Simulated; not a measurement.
Bh+, configuration [Rn] 5f11 6d7 7s2 (not the ground configuration). Method: Dirac Kohn-Sham, PBE, spin-unpolarised, spherical densities, point nucleus; open shells fill j = l - 1/2 first; computed with a radial shooting solver on a logarithmic mesh with Libxc functionals.

Normalised radial functions P(r) = r R(r) (large component), r in bohr:

r           5f7/2    6p3/2    7s1/2
0.001393   0.0000   0.0046   0.0543
0.002216   0.0000   0.0102   0.0633
0.003524   0.0000   0.0224   0.0668
0.005604   0.0000   0.0467   0.0575
0.008913   0.0002   0.0907   0.0259
0.01418    0.0013   0.1553  -0.0308
0.02254    0.0064   0.2113  -0.0877
0.03585    0.0288   0.1681  -0.0752
0.05702    0.1091  -0.0651   0.0523
0.09069    0.3190  -0.2891   0.1281
0.1454     0.6302   0.0186  -0.0839
0.2312     0.5898   0.3946  -0.1283
0.3678    -0.2650  -0.2730   0.2344
0.5849    -1.1703  -0.3963  -0.0634
0.9303    -1.0146   0.7784  -0.3427
1.48      -0.3782   0.9137   0.3618
2.353     -0.0607   0.2824   0.7358
3.742     -0.0033   0.0249   0.3746
5.952     0.0000   0.0004   0.0623

5f7/2: eigenvalue -60.154 eV, 1 radial node at r = 0.329 bohr, <r> = 0.803 bohr, 90 % of the charge inside 1.22 bohr. 6p3/2: eigenvalue -54.524 eV, 4 radial nodes at r = 0.0515, 0.143, 0.320, 0.692 bohr, <r> = 1.33 bohr, 90 % of the charge inside 1.91 bohr. 7s1/2: eigenvalue -16.167 eV, 6 radial nodes at r = 0.0112, 0.0487, 0.126, 0.273, 0.558, 1.21 bohr, <r> = 2.55 bohr, 90 % of the charge inside 3.69 bohr.

Run time: the calculation behind this took 0.29 s on one thread (processor not recorded).
